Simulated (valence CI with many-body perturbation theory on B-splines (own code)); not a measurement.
# Level structure of Lr⁸¹⁺

Calculated by configuration interaction combined with many-body perturbation theory (CI+MBPT): four valence electrons over a frozen Dirac-Fock core [Ar], a basis of 7 s, 7 p, 8 d, 6 f, 4 g, 1 h functions for each j, with the one-electron correlation potential Σ1 (screened to all orders), the two-electron term Σ2, the three-electron term Σ3, Breit, model QED; selected single and double excitations, second order for the rest, scaled by the run's own slope (own B-spline code, finite nucleus).

The last digits are not significant, and no measured levels were compared; by estimate large intervals hold to a few tenths of a per cent, small ones and those within an open d or f shell to about a per cent. Only levels of the ground parity were solved; by the run's estimate the other parity begins above the list, which can be wrong where configurations are misplaced.

Levels 1 to 5 of 5, with energies above the lowest level, (3d3/2^4) J=0. "Leading %" is the weight of the configuration and term that name the level; weights of strongly mixed levels are sums over their largest components and can fall short, so below about 35 % the name and the second component can differ from the true leading terms, or belong to a minority configuration. In the jj column 3d3/2^4 stands for four electrons in 3d with j = 3/2.

```tsv
No.	Configuration	Term	J	E (cm⁻¹)	Leading %	Leading jj	g	Second component
1	3d4	3P	0	0	62	3d3/2^4 (100 %)		21 % 3d4 5D
2	3d4	5D	1	2657700	51	3d3/2^3 3d5/2 (100 %)	1.478	49 % 3d4 3P
3	3d4	1G	4	2778400	28	3d3/2^3 3d5/2 (100 %)	1.030	27 % 3d4 3F
4	3d4	1D	2	2852700	22	3d3/2^3 3d5/2 (100 %)	1.146	21 % 3d4 3D
5	3d4	3F	3	2886400	33	3d3/2^3 3d5/2 (100 %)	1.067	20 % 3d4 3G
```

The ionisation energy to 3d3 2D_3/2 of the next ion comes out as 11477 eV (NIST: 11470 ± 160 eV (theoretical)). All 5 levels together are meant to be complete up to 3002000 cm⁻¹.

The run behind this took 15 s of wall time on one thread of Arm Neoverse V2. The host was shared, so the time is rough.
